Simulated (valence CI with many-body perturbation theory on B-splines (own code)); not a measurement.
## E1 transitions of Ra82+

Method: valence CI with perturbative core correlation (CI+MBPT): four valence electrons over a frozen Dirac-Fock core [He], a basis of 11 s, 11 p, 9 d, 7 f, 5 g, 2 h, 1 i functions for each j, with the one-electron correlation potential Σ1 (screened to all orders), the two-electron term Σ2, the three-electron term Σ3, Breit, model QED; selected single and double excitations, second order for the rest (own B-spline code, finite nucleus).

No measured spectrum was set against this ion. As an estimate, large intervals hold to a few tenths of a per cent, small ones and those within an open d or f shell to about a per cent. Among the levels kept, up to 280 cm⁻¹ of a level comes from second order outside the variational space, and about a tenth of that is noise between levels of different J, which matters for small intervals.

Lines 201 to 250 of 252 in falling wavelength, among levels below 1524.1 Ry, chosen from the strongest by gf and those to the six lowest levels. Wavelengths and rates use the calculated energies. Electric multipoles are in the length gauge, E1 and E2 with the static RPA response of the core. Weak lines are less certain than strong ones. Lines between different terms over intervals too small for the method are left out, as are lines whose strength nearly cancels. The highest levels of a list are the least certain.

Levels are named by their leading jj configuration (3d3/2^4 stands for four electrons in 3d with j = 3/2), which in mixed levels can hold well under half, so a name can repeat and another be missing. Letters in brackets count levels of one name in rising energy.

| λ vac (Å) | Upper | Lower | A (s⁻¹) | S (a.u.) |
| --- | --- | --- | --- | --- |
| 0.7538 | (2s 2p1/2 2p3/2 3p1/2) J=2 [c] | (2s^2 2p1/2 2p3/2) J=1 | 1.85e+14 | 1.96e-04 |
| 0.7528 | (2s^2 2p3/2 3p3/2) J=1 | (2s 2p1/2^2 2p3/2) J=1 | 7.91e+12 | 4.99e-06 |
| 0.7515 | (2s 2p1/2 2p3/2 3p1/2) J=1 [c] | (2s^2 2p1/2 2p3/2) J=2 | 6.07e+14 | 3.82e-04 |
| 0.7511 | (2s^2 2p3/2 3p3/2) J=2 | (2s 2p1/2^2 2p3/2) J=1 | 5.08e+12 | 5.31e-06 |
| 0.7507 | (2s 2p1/2 2p3/2 3p1/2) J=1 [c] | (2s^2 2p1/2 2p3/2) J=1 | 1.12e+14 | 6.99e-05 |
| 0.7495 | (2s^2 2p3/2 3p3/2) J=0 | (2s 2p1/2^2 2p3/2) J=1 | 9.03e+12 | 1.88e-06 |
| 0.7478 | (2s^2 2p3/2 3p3/2) J=3 | (2s 2p1/2^2 2p3/2) J=2 | 8.66e+12 | 1.25e-05 |
| 0.7460 | (2s^2 2p3/2 3p3/2) J=2 | (2s 2p1/2^2 2p3/2) J=2 | 4.52e+12 | 4.63e-06 |
| 0.7411 | (2p1/2^2 2p3/2 3s) J=2 | (2s^2 2p1/2 2p3/2) J=1 | 2.13e+12 | 2.14e-06 |
| 0.7360 | (2s 2p1/2 2p3/2 3d3/2) J=2 [a] | (2s 2p1/2^2 2p3/2) J=1 | 2.49e+13 | 2.45e-05 |
| 0.7358 | (2s 2p1/2 2p3/2 3d3/2) J=1 [a] | (2s 2p1/2^2 2p3/2) J=1 | 7.95e+12 | 4.69e-06 |
| 0.7356 | (2s 2p1/2 2p3/2 3d3/2) J=0 | (2s 2p1/2^2 2p3/2) J=1 | 1.19e+13 | 2.35e-06 |
| 0.7327 | (2s 2p1/2 2p3/2 3d3/2) J=1 [b] | (2s 2p1/2^2 2p3/2) J=1 | 4.94e+12 | 2.88e-06 |
| 0.7312 | (2s 2p1/2 2p3/2 3d3/2) J=2 [a] | (2s 2p1/2^2 2p3/2) J=2 | 6.32e+14 | 6.09e-04 |
| 0.7309 | (2s 2p1/2 2p3/2 3d3/2) J=1 [a] | (2s 2p1/2^2 2p3/2) J=2 | 2.21e+14 | 1.28e-04 |
| 0.7307 | (2s 2p1/2 2p3/2 3d3/2) J=3 [a] | (2s 2p1/2^2 2p3/2) J=2 | 8.09e+14 | 1.09e-03 |
| 0.7297 | (2s 2p1/2 2p3/2 3d3/2) J=1 [c] | (2s 2p1/2^2 2p3/2) J=1 | 5.24e+14 | 3.01e-04 |
| 0.7288 | (2s 2p1/2 2p3/2 3d3/2) J=3 [b] | (2s 2p1/2^2 2p3/2) J=2 | 3.34e+15 | 4.47e-03 |
| 0.7284 | (2s 2p1/2 2p3/2 3d3/2) J=2 [b] | (2s 2p1/2^2 2p3/2) J=2 | 3.51e+15 | 3.35e-03 |
| 0.7279 | (2s 2p1/2 2p3/2 3d3/2) J=1 [b] | (2s 2p1/2^2 2p3/2) J=2 | 3.87e+15 | 2.21e-03 |
| 0.7276 | (2s^2 2p1/2 3d3/2) J=1 | (2s^2 2p1/2^2) J=0 | 4.24e+15 | 2.42e-03 |
| 0.7258 | (2s^2 2p3/2 3d3/2) J=2 | (2s^2 2p1/2 2p3/2) J=2 | 1.62e+15 | 1.53e-03 |
| 0.7254 | (2s^2 2p3/2 3d3/2) J=3 | (2s^2 2p1/2 2p3/2) J=2 | 3.17e+15 | 4.18e-03 |
| 0.7252 | (2s 2p1/2 2p3/2 3d3/2) J=3 [c] | (2s 2p1/2^2 2p3/2) J=2 | 5.34e+13 | 7.04e-05 |
| 0.7252 | (2s^2 2p3/2 3d3/2) J=1 | (2s^2 2p1/2 2p3/2) J=2 | 5.51e+14 | 3.11e-04 |
| 0.7251 | (2s^2 2p3/2 3d3/2) J=2 | (2s^2 2p1/2 2p3/2) J=1 | 1.60e+15 | 1.51e-03 |
| 0.7244 | (2s^2 2p3/2 3d3/2) J=1 | (2s^2 2p1/2 2p3/2) J=1 | 2.68e+15 | 1.51e-03 |
| 0.7241 | (2s^2 2p3/2 3d3/2) J=0 | (2s^2 2p1/2 2p3/2) J=1 | 3.25e+15 | 6.08e-04 |
| 0.7190 | (2s 2p1/2 2p3/2 3p3/2) J=3 [a] | (2s^2 2p1/2 2p3/2) J=2 | 5.25e+13 | 6.74e-05 |
| 0.7177 | (2s 2p1/2 2p3/2 3p3/2) J=1 [a] | (2s^2 2p1/2 2p3/2) J=1 | 6.08e+14 | 3.33e-04 |
| 0.7177 | (2s 2p1/2 2p3/2 3p3/2) J=2 [a] | (2s^2 2p1/2 2p3/2) J=2 | 1.10e+14 | 1.01e-04 |
| 0.7169 | (2s 2p1/2 2p3/2 3p3/2) J=2 [a] | (2s^2 2p1/2 2p3/2) J=1 | 4.22e+14 | 3.84e-04 |
| 0.7165 | (2s 2p1/2 2p3/2 3p3/2) J=2 [b] | (2s^2 2p1/2 2p3/2) J=2 | 3.90e+14 | 3.54e-04 |
| 0.7161 | (2s 2p1/2 2p3/2 3p3/2) J=0 [a] | (2s^2 2p1/2 2p3/2) J=1 | 9.49e+14 | 1.72e-04 |
| 0.7159 | (2s 2p1/2 2p3/2 3p3/2) J=3 [b] | (2s^2 2p1/2 2p3/2) J=2 | 4.85e+14 | 6.15e-04 |
| 0.7159 | (2s^2 2p3/2 3d5/2) J=2 | (2s^2 2p1/2 2p3/2) J=2 | 1.03e+14 | 9.35e-05 |
| 0.7158 | (2s 2p1/2^2 3p3/2) J=1 | (2s^2 2p1/2^2) J=0 | 9.54e+14 | 5.18e-04 |
| 0.7158 | (2s 2p1/2 2p3/2 3p3/2) J=2 [b] | (2s^2 2p1/2 2p3/2) J=1 | 1.04e+14 | 9.41e-05 |
| 0.7157 | (2s 2p1/2 2p3/2 3p3/2) J=1 [b] | (2s^2 2p1/2 2p3/2) J=2 | 9.77e+14 | 5.30e-04 |
| 0.7151 | (2s^2 2p3/2 3d5/2) J=2 | (2s^2 2p1/2 2p3/2) J=1 | 9.74e+12 | 8.79e-06 |
| 0.7151 | (2s^2 2p3/2 3d5/2) J=3 | (2s^2 2p1/2 2p3/2) J=2 | 7.78e+13 | 9.83e-05 |
| 0.7150 | (2s 2p1/2 2p3/2 3p3/2) J=1 [b] | (2s^2 2p1/2 2p3/2) J=1 | 2.07e+13 | 1.12e-05 |
| 0.7144 | (2s^2 2p3/2 3d5/2) J=1 | (2s^2 2p1/2 2p3/2) J=2 | 1.51e+13 | 8.13e-06 |
| 0.7128 | (2s 2p1/2 2p3/2 3p3/2) J=2 [c] | (2s^2 2p1/2 2p3/2) J=2 | 7.19e+13 | 6.43e-05 |
| 0.7127 | (2s 2p1/2 2p3/2 3p3/2) J=3 [c] | (2s^2 2p1/2 2p3/2) J=2 | 3.80e+14 | 4.75e-04 |
| 0.7121 | (2s 2p1/2 2p3/2 3p3/2) J=2 [c] | (2s^2 2p1/2 2p3/2) J=1 | 4.84e+14 | 4.31e-04 |
| 0.7118 | (2s 2p1/2 2p3/2 3p3/2) J=2 [d] | (2s^2 2p1/2 2p3/2) J=2 | 3.59e+14 | 3.20e-04 |
| 0.7118 | (2s 2p1/2 2p3/2 3p3/2) J=1 [c] | (2s^2 2p1/2 2p3/2) J=2 | 8.93e+13 | 4.77e-05 |
| 0.7113 | (2s 2p1/2 2p3/2 3p3/2) J=0 [b] | (2s^2 2p1/2 2p3/2) J=1 | 1.01e+13 | 1.79e-06 |
| 0.7111 | (2s 2p1/2 2p3/2 3p3/2) J=2 [d] | (2s^2 2p1/2 2p3/2) J=1 | 1.92e+13 | 1.70e-05 |

Run time: the calculation behind this needed 3.9 min of wall time on one thread of Arm Neoverse V1. The host was shared with other jobs, which can slow a run.
